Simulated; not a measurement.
**A basis-limit estimate, worked out**

An elementary step of C2H7BClN, closed shell (C₂H₇BClN ([CH3][NH][B]([CH3])[Cl]) → C₂H₆BN ([CH3][B][N][CH3]) + HCl; B–Cl, N–H broken or loosened, Cl–H formed or tightened). “Start” and “end” are the PBE0-D4/def2-TZVP structures reached by relaxing down either side of its saddle point, with the molecules still in contact.

Program: an electronic-structure code. Basis: def2-TZVPP and def2-QZVPP. Cores are frozen in the correlated methods.

Energies in eV:

| quantity | end | start |
| --- | --- | --- |
| Hartree–Fock, triple zeta (X = 3) | -16831.38814 | -16833.47470 |
| Hartree–Fock, quadruple zeta (X = 4) | -16831.94166 | -16834.02431 |
| MP2 correlation, X = 3 | -23.35762 | -23.23157 |
| MP2 correlation, X = 4 | -25.06117 | -24.94895 |
| CCSD(T) correlation, X = 3 | -25.74754 | -25.64244 |

Task: Work out the step energy at the basis limit: extrapolate Hartree–Fock as E(X) = E∞ + A exp(−7.88 √X) and the MP2 correlation as E(X) = E∞ + B X^−2.97 (the exponents that Neese and Valeev fitted for def2-TZVPP and QZVPP), then add CCSD(T) − MP2 in triple zeta.

Result: Each step is linear, so take the differences first (end − start): Hartree–Fock 2.08656 (X = 3) and 2.08265 (X = 4); MP2 correlation -0.12605 and -0.11222; CCSD(T) correlation -0.10510.
Two points give E∞ = E(4) + w [E(4) − E(3)], with w = 1/(exp(7.88 (2 − √3)) − 1) = 0.1377 for Hartree–Fock and w = 1/((4/3)^2.97 − 1) = 0.7407 for the correlation.
Hartree–Fock: 2.08265 + 0.1377 × (-0.00391) = 2.0821 eV.
MP2 correlation: -0.11222 + 0.7407 × 0.01383 = -0.1020 eV.
CCSD(T) − MP2: -0.10510 − (-0.12605) = 0.0209 eV.
Sum: 2.0821 + (-0.1020) + 0.0209 = 2.0010 eV, or 46.14 kcal/mol. Plain CCSD(T) in triple zeta gives 1.9815 eV, so the larger basis shifts the result by 0.0195 eV.

The T1 diagnostic stays at or below 0.014.

Labels in which every atom is bracketed show which atoms are joined, not bond orders.

For scale, one of the runs: CCSD(T)/def2-TZVPP, 264 basis functions, launched by `dft run in.yaml --threads 8 --pin off --events-out ev --progress --plain --max-ram 19148MiB`. Hardware: 8 CPU threads of an AMD EPYC 7R43, shared host. Wall time 2 min; peak host memory 6.6 GiB.
